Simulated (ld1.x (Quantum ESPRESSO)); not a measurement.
**How hard is this tellurium TM potential?**

```json
{
 "Element": "tellurium",
 "Generator": "ld1.x (Quantum ESPRESSO) 7.5",
 "Type": "norm-conserving Troullier–Martins (Kleinman–Bylander form)",
 "Functional": "PBEsol",
 "Relativity": "scalar-relativistic",
 "Frozen core": "[Kr]",
 "Valence charge": "16",
 "Reference configuration": "4d10 5s2 5p2.5 (charge +1.5)",
 "Partial waves": "5p (bound): rc 1.65 bohr; 4d (bound): rc 1.40 bohr; 5s (bound): rc 1.50 bohr",
 "Local potential": "the s channel",
 "Core correction": "Bessel-smoothed model core inside 0.90 bohr"
}
```

The pseudo-atom Hamiltonian at the reference potential is diagonalised in spherical Bessel functions j_l(qr) that vanish at 20 bohr, with q² up to the cutoff. All-electron valence levels (Ry): 5p -1.3187, 4d -4.0898, 5s -2.0619.

Task: How do the lowest levels (Ry) of each channel move with the cutoff, and are there ghosts?

Result:

```
cutoff (Ry)     p #1     p #2     d #1     s #1     f #1  Σ f·Δε (mRy)
          8  -1.2128  -0.3693  -0.7995  -1.9680  -0.1720       33355.5
         12  -1.2186  -0.3695  -0.9132  -1.9863  -0.1722       32167.5
         21  -1.2616  -0.3742  -1.3068  -2.0149  -0.1722       28066.3
         30  -1.3021  -0.3806  -2.1094  -2.0475  -0.1722       19874.0
         45  -1.3175  -0.3836  -3.5045  -2.0550  -0.1723        5869.9
         55  -1.3176  -0.3836  -3.8950  -2.0580  -0.1723        1958.6
         70  -1.3183  -0.3837  -4.0541  -2.0607  -0.1723         360.5
        100  -1.3185  -0.3838  -4.0892  -2.0613  -0.1723           7.7
        120  -1.3186  -0.3838  -4.0895  -2.0617  -0.1723           4.1
        180  -1.3187  -0.3838  -4.0898  -2.0619  -0.1723           0.4
        230  -1.3187  -0.3838  -4.0898  -2.0619  -0.1723           0.0
        400  -1.3187  -0.3838  -4.0898  -2.0619  -0.1723           0.0
```

Result: no extra level below or beside the all-electron valence levels (p, d, s, f tested); 10 mRy is reached at 100 Ry and 1 mRy at 180 Ry.

Cost: the run behind this took 1.2 s of wall time on one thread (processor not recorded).
